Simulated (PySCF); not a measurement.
Species: TcMe(py)O3, C6H8NO3Tc (singlet state).
Cartesian coordinates in Å at the PBE0-D3(BJ)/def2-SVP level; atoms count from 1:
```xyz
19
C6H8NO3Tc angstrom
Tc     0.0135   -0.0274    1.9354
C      0.0211   -0.0195    4.0105
H     -1.0166    0.0523    4.3654
H      0.5998    0.8477    4.3586
H      0.4815   -0.9511    4.3679
N      0.0187    0.0340   -0.5766
C      0.9465   -0.6308   -1.2614
C      0.9482   -0.6797   -2.6525
C     -0.0570   -0.0051   -3.3418
C     -1.0197    0.6950   -2.6181
C     -0.9408    0.6869   -1.2283
H      1.7169   -1.1303   -0.6651
H      1.7253   -1.2353   -3.1805
H     -0.0879   -0.0217   -4.4340
H     -1.8205    1.2425   -3.1185
H     -1.6595    1.2277   -0.6038
O      1.6691   -0.0969    1.6765
O     -0.7928    1.4236    1.6923
O     -0.8530   -1.4335    1.6766
```

Method: PBE0-D3(BJ)/def2-SVP geometry optimisation, gas phase, def2 core potentials past Kr in PySCF 2.14.0.

Take the most abundant isotopes and a rigid rotor. The values belong to one conformer.

(1) What are A, B and C (MHz)?

(2) Classify the top.

(3) Is it planar, by Δ = Ic − Ia − Ib?

(4) Give the other two planar moments, Paa and Pbb, and the rms extents of the mass along the axes.

(5) List the rotational levels J(Ka,Kc) to J = 4 (MHz).

(6) Which types of transition are allowed, and where do some lines up to J = 2 fall?

Results:

(1) Ia = 219.35, Ib = 1069.11, Ic = 1155.68 u·Å²; 505379 MHz·u·Å²/I gives A = 2304, B = 472.7, C = 437.3 MHz.

(2) A near-prolate asymmetric top. Ray's parameter κ = (2B − A − C)/(A − C) = -0.962; −1 is the prolate and +1 the oblate limit.

(3) Not planar: Δ = Ic − Ia − Ib = -132.78 u·Å². For a rigid frame Δ = −2 Σ m c², so Σ m c² = 66.39 u·Å² lies off the ab plane: 1.65 from hydrogen and 64.74 from heavier atoms. The atom farthest from that plane is 1.65 Å away.

(4) Paa = Σ m a² = (Ib + Ic − Ia)/2 = 1002.72 and Pbb = Σ m b² = (Ia + Ic − Ib)/2 = 152.96 u·Å². With the mass M = 238.96 u, the rms extents √(P/M) along a, b and c are 2.05, 0.80, 0.53 Å.

(5) Above 0(0,0):
J = 1: 1(0,1) 910, 1(1,1) 2741, 1(1,0) 2777
J = 2: 2(0,2) 2730, 2(1,2) 4526, 2(1,1) 4632, 2(2,1) 10126, 2(2,0) 10126
J = 3: 3(0,3) 5458, 3(1,3) 7202, 3(1,2) 7415, 3(2,2) 12856, 3(2,1) 12858, 3(3,1) 22101, 3(3,0) 22101
J = 4: 4(0,4) 9092, 4(1,4) 10771, 4(1,3) 11125, 4(2,3) 16495, 4(2,2) 16503, 4(3,2) 25742, 4(3,1) 25742, 4(4,1) 38684, 4(4,0) 38684
The levels of one J sum to (2J + 1)J(J + 1)(A + B + C)/3.

(6) The dipole components are |μa| = 3.39 D, |μb| = 0.01 D, |μc| = 0.04 D. The squared components, which scale the intensities, stand as 1.00 : 0.00 : 0.00 (a : b : c). Some lines, for components of 0.1 D or more:

| type | branch | J(Ka,Kc) | MHz | lower level (cm⁻¹) |
| --- | --- | --- | --- | --- |
| a | R | 1(0,1) ← 0(0,0) | 910 | 0.000 |
| a | R | 2(1,2) ← 1(1,1) | 1785 | 0.091 |
| a | R | 2(0,2) ← 1(0,1) | 1820 | 0.030 |
| a | R | 2(1,1) ← 1(1,0) | 1855 | 0.093 |

No PBE0-D3(BJ)/def2-SVP frequencies stand behind this structure, so it isn't proved a minimum. These are rigid-rotor constants of the computed structure; measured ground-state constants (B0) also hold zero-point vibration. A rigid rotor knows nothing of internal rotation, which can split or shift real lines. Quadrupole hyperfine structure (14N) is left out.

The run took 7.1 min of wall time on Arm Neoverse V1, one thread, no GPU, shared host with 32 logical CPUs at a one-minute load of 14, and the process peaked at 1.1 GiB of memory. This is the geometry optimisation.
